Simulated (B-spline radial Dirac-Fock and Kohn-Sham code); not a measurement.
**Photoemission from Lr at 1050 eV, detector at θ = 54.7°, φ = 180°**

System: the free lawrencium atom, configuration [Rn] 5f14 7s2 7p1. Method: Dirac-Hartree-Slater photoionisation with a Latter tail; cross sections with all multipoles, angular parameters from the dipole term and its interference with E2. Computed with a radial atomic solver. Thresholds are orbital energies of the model. For linearly polarised light dσ/dΩ = σ/(4π) [1 + β P₂(cos θ) + (δ + γ cos²θ) sin θ cos φ], with θ from the polarisation vector and φ the angle between the beam and the projection of the electron momentum on the plane normal to the polarisation. The dipole factor is 1 + βP₂ and the non-dipole term is the rest of the bracket. Open shells are filled statistically over j.

Input of the calculation (task.json; shells as n, l, electrons):

```json
{"items": [{
  "Z": 103,
  "q": 0,
  "cfg": [[1, 0, 2], [2, 0, 2], [2, 1, 6], [3, 0, 2], [3, 1, 6], [3, 2, 10], [4, 0, 2], [4, 1, 6], [4, 2, 10], [4, 3, 14], [5, 0, 2], [5, 1, 6], [5, 2, 10], [5, 3, 14], [6, 0, 2], [6, 1, 6], [7, 0, 2], [7, 1, 1]],
  "A": 266,
  "rrms": 5.9465,
  "do": "xps",
  "hv": [59.6, 60, 80, 100, 103.0, 105.0, 135.0, 150, 158.0, 168.0, 178.0, 194.0, 227.0, 236.0, 267.0, 296.0, 301.0, 366.0, 677.0, 800, 1000, 1050.0, 1170.0, 1470.0, 1660.0, 1910.0, 2140.0, 7780.0, 9251.7, 15000]
}]}
```

Launch: `python xray2_run.py task.json out`

| subshell | threshold (eV) | σ (kb) | β | γ | δ | dipole factor | non-dipole term | dσ/dΩ (kb/sr) |
| --- | --- | --- | --- | --- | --- | --- | --- | --- |
| 4f5/2 | 691.9 | 1140 | 0.39 | -0.05 | -0.005 | 1.000 | +0.019 | 92.4 |
| 4f7/2 | 669.3 | 1490 | 0.43 | -0.06 | -0.005 | 1.000 | +0.019 | 121 |
| 5s | 511.3 | 17.5 | 0.77 | 0.55 | 0.014 | 1.001 | -0.161 | 1.17 |
| 5p1/2 | 426.6 | 11.6 | 0.19 | 0.34 | 0.059 | 1.000 | -0.140 | 0.796 |
| 5p3/2 | 305.5 | 68.6 | 0.65 | 0.29 | 0.046 | 1.001 | -0.117 | 4.82 |
| 5d3/2 | 180.6 | 69.0 | 0.39 | 0.24 | 0.051 | 1.000 | -0.106 | 4.91 |
| 5d5/2 | 162.7 | 110 | 0.91 | 0.28 | 0.027 | 1.001 | -0.098 | 7.88 |
| 5f5/2 | 22.64 | 108 | 0.85 | -0.03 | 0.007 | 1.001 | +0.002 | 8.63 |
| 5f7/2 | 19.74 | 137 | 0.90 | -0.04 | 0.010 | 1.001 | +0.002 | 11.0 |
| 6s | 78.62 | 4.46 | 1.02 | 0.61 | 0.008 | 1.001 | -0.172 | 0.294 |
| 6p1/2 | 52.18 | 2.62 | 0.56 | 0.61 | 0.008 | 1.000 | -0.174 | 0.172 |
| 6p3/2 | 32.44 | 11.2 | 0.85 | 0.34 | 0.021 | 1.001 | -0.109 | 0.794 |
| 7s | 8.00 | 0.476 | 1.06 | 0.61 | 0.007 | 1.001 | -0.172 | 0.0314 |
| 7p1/2 | 4.03 | 0.0260 | 0.61 | 0.63 | 0.004 | 1.001 | -0.175 | 0.00171 |
| 7p3/2 | 3.03 | 0.0815 | 0.87 | 0.34 | 0.019 | 1.001 | -0.108 | 0.00579 |
